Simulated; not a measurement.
Start from `C[SiH](Cl)CN` and change one atom or group to get `B[SiH2][SiH](C)Cl`.

PBE0-D4/def2-TZVP geometries, multiplicity 1. Each molecule was computed in one conformer, which needn't be the lowest. `B[SiH2][SiH](C)Cl` holds a close contact that its SMILES doesn't draw: Cl···B 2.25 Å.

| property | `C[SiH](Cl)CN` |
| --- | --- |
| LUMO energy (PBE0/def2-TZVPP) / eV | 0.74 |
| HOMO energy (PBE0/def2-TZVPP) / eV | -6.97 |
| HOMO energy (ωB97M-V/def2-TZVPP) / eV | -9.38 |
| size of the dipole moment (ωB97M-V/def2-TZVPP) / D | 2.28 |
| LUMO energy (PBE/def2-TZVPP) / eV | -0.16 |
| LUMO energy (ωB97M-V/def2-TZVPP) / eV | 2.37 |

Q: What does the change do to each property? (Best estimate.)

A: The calculation gave: 
```tsv
property	`B[SiH2][SiH](C)Cl`	shift
LUMO energy (PBE0/def2-TZVPP) / eV	-0.96	-1.70
HOMO energy (PBE0/def2-TZVPP) / eV	-7.38	-0.41
HOMO energy (ωB97M-V/def2-TZVPP) / eV	-9.44	-0.06
size of the dipole moment (ωB97M-V/def2-TZVPP) / D	2.57	0.29
LUMO energy (PBE/def2-TZVPP) / eV	-1.86	-1.70
LUMO energy (ωB97M-V/def2-TZVPP) / eV	0.83	-1.54
```

With PBE0 the HOMO falls by 0.41 eV and the LUMO falls by 1.70 eV, so the gap narrows by about 1.29 eV. PBE moves the HOMO by -0.80 eV and ωB97M-V by -0.06 eV. Dipoles are sizes alone; their direction can turn.

Positive LUMOs are unbound, so they and the gaps depend on the basis.

Wall times of runs on species here (13 atoms): PBE0-D4/def2-TZVPP single point (2 runs), 3.3 to 5.5 s each; wB97M-V/def2-TZVPP single point (2 runs), 12 to 18 s each; PBE0-D4/def2-TZVP relaxation (2 runs), 26 to 46 s each. They ran on 4 threads of Arm Neoverse V2. The hosts were shared, so the times are rough. The program was a development build.
